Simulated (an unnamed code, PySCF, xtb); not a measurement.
Gas-phase reaction R1 → P1, each structure at its B3LYP-D3(BJ)/def2-TZVP stationary point, reached from a drawn start; harmonic modes at that level show minima.
R1, GeH8O2Si (SMILES O.[SiH3][O][GeH3]) (charge 0, multiplicity 1, Z-matrix in Å and degrees):
```
O
Si 1 1.6446
H 2 1.4788 1 107.49
H 2 1.4833 3 109.65 1 -120.79
H 2 1.4835 3 109.68 4 -118.86
Ge 1 1.8056 2 132.25 3 178.39
H 6 1.5309 1 107.25 2 105.34
H 6 1.5310 7 113.08 1 -116.57
H 6 1.5405 7 111.76 8 -127.01
H 1 1.9506 2 127.29 3 -20.18
O 10 0.9696 1 152.83 2 -165.75
H 11 0.9620 10 105.47 1 -112.60
```
P1, GeH8O2Si (SMILES O[SiH3].[OH][GeH3]) (charge 0, multiplicity 1):
```xyz
12

Si    -1.69711     1.23411    -0.68040
O     -0.06280     1.22276    -1.00389
H     -2.47148     1.31296    -1.94123
H     -2.06208     2.38620     0.17511
H     -1.96132    -0.03738     0.01478
H      0.31344     1.95515    -1.49900
O      1.34652    -0.01001     1.18192
Ge     1.38763    -1.77072     0.88185
H      0.99417     0.47276     0.41891
H      1.89860    -2.38134     2.19347
H     -0.02774    -2.28800     0.54545
H      2.34215    -2.09649    -0.28697
```

```json
[
 {"level": "GFN1-xTB", "reaction energy (kJ/mol)": "-4.9", "minus CCSD(T)/def2-TZVPPD": "-23.1"},
 {"level": "GFN2-xTB", "reaction energy (kJ/mol)": "-16.0", "minus CCSD(T)/def2-TZVPPD": "-34.1"},
 {"level": "HF/def2-SVPD", "reaction energy (kJ/mol)": "20.6", "minus CCSD(T)/def2-TZVPPD": "2.4"},
 {"level": "HF/def2-TZVPPD", "reaction energy (kJ/mol)": "16.4", "minus CCSD(T)/def2-TZVPPD": "-1.8"},
 {"level": "HF/def2-QZVPPD", "reaction energy (kJ/mol)": "16.9", "minus CCSD(T)/def2-TZVPPD": "-1.2"},
 {"level": "PBE/def2-TZVPPD", "reaction energy (kJ/mol)": "11.3", "minus CCSD(T)/def2-TZVPPD": "-6.8"},
 {"level": "PBE-D3(BJ)/def2-TZVPPD", "reaction energy (kJ/mol)": "13.1", "minus CCSD(T)/def2-TZVPPD": "-5.1"},
 {"level": "PBE-D4/def2-TZVPPD", "reaction energy (kJ/mol)": "13.5", "minus CCSD(T)/def2-TZVPPD": "-4.7"},
 {"level": "BLYP/def2-TZVPPD", "reaction energy (kJ/mol)": "10.9", "minus CCSD(T)/def2-TZVPPD": "-7.2"},
 {"level": "BLYP-D4/def2-TZVPPD", "reaction energy (kJ/mol)": "15.3", "minus CCSD(T)/def2-TZVPPD": "-2.9"},
 {"level": "revPBE/def2-TZVPPD", "reaction energy (kJ/mol)": "10.3", "minus CCSD(T)/def2-TZVPPD": "-7.9"},
 {"level": "revPBE-D3(BJ)/def2-TZVPPD", "reaction energy (kJ/mol)": "13.5", "minus CCSD(T)/def2-TZVPPD": "-4.7"},
 {"level": "r2SCAN/def2-TZVPPD", "reaction energy (kJ/mol)": "15.0", "minus CCSD(T)/def2-TZVPPD": "-3.2"},
 {"level": "r2SCAN-D3(BJ)/def2-TZVPPD", "reaction energy (kJ/mol)": "15.5", "minus CCSD(T)/def2-TZVPPD": "-2.7"},
 {"level": "r2SCAN-D4/def2-TZVPPD", "reaction energy (kJ/mol)": "15.4", "minus CCSD(T)/def2-TZVPPD": "-2.8"},
 {"level": "B97M-V/def2-TZVPPD", "reaction energy (kJ/mol)": "15.6", "minus CCSD(T)/def2-TZVPPD": "-2.6"},
 {"level": "B3LYP/def2-TZVPPD", "reaction energy (kJ/mol)": "12.8", "minus CCSD(T)/def2-TZVPPD": "-5.4"},
 {"level": "B3LYP-D3(BJ)/def2-TZVPPD", "reaction energy (kJ/mol)": "16.7", "minus CCSD(T)/def2-TZVPPD": "-1.5"},
 {"level": "B3LYP-D4/def2-TZVPPD", "reaction energy (kJ/mol)": "16.3", "minus CCSD(T)/def2-TZVPPD": "-1.8"},
 {"level": "PBE0/def2-TZVPPD", "reaction energy (kJ/mol)": "13.4", "minus CCSD(T)/def2-TZVPPD": "-4.8"},
 {"level": "PBE0-D4/def2-TZVPPD", "reaction energy (kJ/mol)": "15.1", "minus CCSD(T)/def2-TZVPPD": "-3.1"},
 {"level": "BHLYP/def2-TZVPPD", "reaction energy (kJ/mol)": "15.0", "minus CCSD(T)/def2-TZVPPD": "-3.1"},
 {"level": "BHLYP-D3(BJ)/def2-TZVPPD", "reaction energy (kJ/mol)": "19.2", "minus CCSD(T)/def2-TZVPPD": "1.0"},
 {"level": "BHLYP-D4/def2-TZVPPD", "reaction energy (kJ/mol)": "19.0", "minus CCSD(T)/def2-TZVPPD": "0.8"},
 {"level": "CAM-B3LYP/def2-TZVPPD", "reaction energy (kJ/mol)": "13.9", "minus CCSD(T)/def2-TZVPPD": "-4.2"},
 {"level": "CAM-B3LYP-D4/def2-TZVPPD", "reaction energy (kJ/mol)": "15.8", "minus CCSD(T)/def2-TZVPPD": "-2.4"},
 {"level": "wB97X-V/def2-TZVPPD", "reaction energy (kJ/mol)": "16.1", "minus CCSD(T)/def2-TZVPPD": "-2.1"},
 {"level": "wB97M-V/def2-TZVPPD", "reaction energy (kJ/mol)": "16.9", "minus CCSD(T)/def2-TZVPPD": "-1.2"},
 {"level": "B2PLYP/def2-TZVPPD", "reaction energy (kJ/mol)": "15.3", "minus CCSD(T)/def2-TZVPPD": "-2.8"},
 {"level": "B2PLYP-D3(BJ)/def2-TZVPPD", "reaction energy (kJ/mol)": "17.8", "minus CCSD(T)/def2-TZVPPD": "-0.4"},
 {"level": "B2PLYP-D4/def2-TZVPPD", "reaction energy (kJ/mol)": "16.7", "minus CCSD(T)/def2-TZVPPD": "-1.5"},
 {"level": "MP2/def2-SVPD", "reaction energy (kJ/mol)": "22.0", "minus CCSD(T)/def2-TZVPPD": "3.8"},
 {"level": "MP2/def2-TZVPPD", "reaction energy (kJ/mol)": "18.8", "minus CCSD(T)/def2-TZVPPD": "0.6"},
 {"level": "MP2/def2-QZVPPD", "reaction energy (kJ/mol)": "18.9", "minus CCSD(T)/def2-TZVPPD": "0.7"},
 {"level": "SCS-MP2/def2-SVPD", "reaction energy (kJ/mol)": "21.6", "minus CCSD(T)/def2-TZVPPD": "3.4"},
 {"level": "SCS-MP2/def2-TZVPPD", "reaction energy (kJ/mol)": "18.1", "minus CCSD(T)/def2-TZVPPD": "0.0"},
 {"level": "CCSD/def2-SVPD", "reaction energy (kJ/mol)": "21.7", "minus CCSD(T)/def2-TZVPPD": "3.5"},
 {"level": "CCSD/def2-TZVPPD", "reaction energy (kJ/mol)": "18.0", "minus CCSD(T)/def2-TZVPPD": "-0.2"},
 {"level": "CCSD(T)/def2-SVPD", "reaction energy (kJ/mol)": "21.7", "minus CCSD(T)/def2-TZVPPD": "3.5"},
 {"level": "CCSD(T)/def2-TZVPPD", "reaction energy (kJ/mol)": "18.2", "minus CCSD(T)/def2-TZVPPD": "0.0"}
]
```

 The comparison column counts from a level with limits of its own.

P less R. No zero-point or thermal terms; no spin–orbit coupling. One arrangement of each flexible species, with no search for the lowest. No counterpoise correction.

Frozen-core correlation throughout. In cc and def2 sets filled d and f shells under p-block atoms count as core.

Run with the unnamed code (Gaussian orbitals); PySCF for the D3/D4 terms; xtb for the GFN methods. Each number belongs to the level named beside it.

The unnamed code is a quantum-chemistry and plane-wave program.
